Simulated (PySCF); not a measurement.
Isomers of C5H3F3O.

All values: CAM-B3LYP/def2-SVPD (PySCF) at GFN2-xTB geometries, gas phase, one conformer each. Core orbitals are frozen in the response; Δα² is half the sum of the squared differences of the principal polarisabilities.

(1) Rank by mean static polarisability, highest first.
A. `[O:1]=[c:2]1[cH:3][c:4]1[CH2:5][C:6]([F:7])([F:8])[F:9]` with C3–C4–C5–C6 0°
B. `[CH2:1]=[CH:2][C:3](=[O:4])[C:5]([F:6])=[C:7]([F:8])[F:9]` with C1–C2–C3–O4 0°, C2–C3–C5–F6 0°
C. `CC#CC(=O)C(F)(F)F`

(2) Rank by HOMO–LUMO gap, highest first.
A. `[CH2:1]=[CH:2][C:3](=[O:4])[C:5]([F:6])=[C:7]([F:8])[F:9]` with C1–C2–C3–O4 0°, C2–C3–C5–F6 0°
B. `[F:1][C:2]1=[CH:3][C@H:4]([F:5])[C:6]([F:7])=[CH:8][O:9]1` with C2–C3–C4–F5 102°, C3–C4–C6–F7 -166°, C6–C8–O9–C2 -6°, F1–C2–O9–C8 -172°
C. `CC(=O)C#CC(F)(F)F`

Results:

(1) B (10.14 Å³), C (9.85 Å³), A (8.95 Å³).

(2) B (9.62 eV), C (8.62 eV), A (7.89 eV).

All values together:

```csv
SMILES,μ (D),HOMO (eV),LUMO (eV),α (Å³),Δα (Å³)
C=CC(=O)C(F)=C(F)F,2.28,-9.45,-1.57,10.14,7.97
FC1=C[C@H](F)C(F)=CO1,1.68,-9.02,0.59,9.01,4.00
O=c1cc1CC(F)(F)F,2.43,-8.67,-0.14,8.95,4.05
CC(=O)C#CC(F)(F)F,2.94,-10.04,-1.42,9.65,5.80
CC#CC(=O)C(F)(F)F,4.82,-10.16,-1.47,9.85,6.96
```

Conformers: `[CH2:1]=[CH:2][C:3](=[O:4])[C:5]([F:6])=[C:7]([F:8])[F:9]` with C1–C2–C3–O4 0°, C2–C3–C5–F6 0°; `[F:1][C:2]1=[CH:3][C@H:4]([F:5])[C:6]([F:7])=[CH:8][O:9]1` with C2–C3–C4–F5 102°, C3–C4–C6–F7 -166°, C6–C8–O9–C2 -6°, F1–C2–O9–C8 -172°; `[O:1]=[c:2]1[cH:3][c:4]1[CH2:5][C:6]([F:7])([F:8])[F:9]` with C3–C4–C5–C6 0°.

Cost: 5 timed runs behind this (TDDFT CAM-B3LYP/def2-SVPD; inputs of 12 atoms) needed 42 s to 3 min of wall time each (median 1.7 min), on one thread of Arm Neoverse V2 or Intel Xeon at 2.5 GHz (where recorded). Some hosts were shared with other jobs, which can slow a run.
